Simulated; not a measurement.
Computed with an electronic-structure code on PBE0-D4/def2-TZVP structures; ΔE is electronic, products minus reactants. CBS: MP2 limit from def2 TZ/QZ plus the TZ coupled-cluster correction, frozen cores. DFT in def2-TZVPP. B3LYP here is the variant with VWN-RPA as its local correlation; programs differ in this. def2 core potentials past Kr. For Sn outer-core shells are correlated without core-valence functions, which leaves a few kJ/mol of doubt a bond. Each species was taken in one conformer, which may not be the lowest.

`CNCS[SiH3]` + `[CH3][SnH]([OH])[OH]` → `C[O][SnH]([CH3])[OH]` + `NCS[SiH3]`  (substitution at a C–N bond)

```
             level  ΔE (kJ/mol)  difference from CCSD(T)/CBS
            PBE-D4         51.4                          3.2
           ωB97M-V         47.1                         -1.1
            B2PLYP         47.5                         -0.7
               PBE         50.0                          1.8
            r2SCAN         51.4                          3.2
              PBE0         48.6                          0.4
             B3LYP         45.1                         -3.1
     HF/def2-TZVPP         37.8                        -10.4
    MP2/def2-TZVPP         52.9                          4.7
SCS-MP2/def2-TZVPP         48.4                          0.2
   CCSD/def2-TZVPP         46.1                         -2.1
CCSD(T)/def2-TZVPP         48.0                         -0.2
    MP2/def2-QZVPP         52.9                          4.7
SCS-MP2/def2-QZVPP         48.5                          0.3
     MP2/CBS(def2)         53.1                          4.9
    CCSD/CBS(def2)         46.3                         -1.9
       CCSD(T)/CBS         48.2                            0
```

Largest T1 diagnostic among the species: 0.013.

In def2-TZVPP, CCSD(T) changes the Hartree–Fock value by +10.2 kJ/mol (the triples alone add +1.9 kJ/mol) and MP2 changes it by +15.1 kJ/mol.

CCSD(T)/CBS has its own doubt, a few kJ/mol and more with outer-core shells, so smaller differences from it don't rank the levels.

Wall times of runs on species here (10 to 14 atoms): PBE-D4/def2-TZVPP single point (4 runs), 1.8 to 39 s each on 2 to 4 threads, plus one NVIDIA H100 GPU for one of the runs; B97M-V/def2-TZVPP single point (2 runs), 5.5 to 7.5 s each on 4 threads; PBE0-D4/def2-TZVP relaxation (4 runs), 22 s to 2.2 min each on 2 to 4 threads, plus one NVIDIA H100 GPU for one of the runs; PBE0-D4/def2-TZVP vibrational analysis (2 runs), 1.7 min each on 4 threads. They ran on various AMD EPYC and Intel Xeon processors (where recorded). Some hosts and some GPUs were shared, and the program was a development build.
